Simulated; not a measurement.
The gradient vanishes at this geometry of Si(CH3)2.

```xyz
9

Si     0.0057     0.0000    -1.2614
C      1.4227     0.0000     0.0051
H      1.1368     0.0000     1.0599
H      2.0642    -0.8688    -0.1902
H      2.0642     0.8688    -0.1902
C     -1.4632     0.0000    -0.0628
H     -2.4388     0.0000    -0.5507
H     -1.3957    -0.8767     0.5952
H     -1.3957     0.8767     0.5952
```
Charge 0, spin multiplicity 1.

Problem. A frequency calculation with PBE0/def2-TZVP, restricted follows. What does it show?

Solution. First-order saddle, 119i cm⁻¹. Modes (cm⁻¹): 119i, 100, 252, 538, 606, 630, 664, 725, 847, 1234, 1246, 1418, 1427, 1432, 1440, 3010, 3015, 3078, 3082, 3120, 3139. The lowest imaginary mode moves mainly H4, H5, H3. Stepping along it and relaxing lowers the energy by 0.42 kcal/mol: the bonds are kept, in a shape that is bent, 98° (that point against this one: another conformation, C–Si–C–H torsions 37/79/164° against 0/58/123/180°), and the point group is then C2 (minimum).
